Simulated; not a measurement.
A geometry optimisation was started from the structure below. W(O)2(OH)2 (intended: bonds 2 H–O, 4 O–W), positions of W1 and O2 exchanged.

```xyz
7

W      1.5500     0.8015    -0.9410
O      0.4353     0.0050     0.0572
O      1.2330    -0.7968     1.3199
O     -0.5184    -1.2384    -0.9539
H     -0.7679    -1.9789    -1.5238
O     -0.7614     1.2403     0.7750
H     -1.1707     1.9672     1.2667
```
Charge 0, spin multiplicity 3.

Where does a relaxation with PBE0/def2-TZVP with def2 ECPs, unrestricted as run take it?

After 37 energy evaluations the energy has fallen by 14.74 eV and it rearranges. Against the start: Newly counted as bonds: W1–O3 (2.79 → 1.90 Å), W1–O4 (2.91 → 1.89 Å), W1–O6 (2.91 → 1.89 Å), O2–O3 (1.70 → 1.45 Å). The end point (Cs): minimum.

Final geometry:
```xyz
7

W      0.2678     0.0547    -0.0027
O      1.0852    -0.7694     1.5141
O      2.0381    -0.0494     0.6896
O     -0.2449    -0.9176    -1.5356
H     -0.8543    -1.6621    -1.5207
O     -0.7570     1.6316     0.1475
H     -1.5351     1.7122     0.7080
```

Another start of this set ends 1.75 eV lower at this level (the intended structure, bonds 2 H–O, 4 O–W; C1). At the end point <S²> = 2.01. Spin–orbit coupling is left out, which matters for heavy atoms. The multiplicity was held at 3; other spin states were not compared, and one may lie lower. Bonds are judged by distance (1.2 times the sum of covalent radii, 1.32 for bridging hydrogen, 1.5 where pieces are held stiffly; atoms across a flat four-ring of two O, N, S or halogen bridges, and doubly bridged s-block atoms, are not joined).
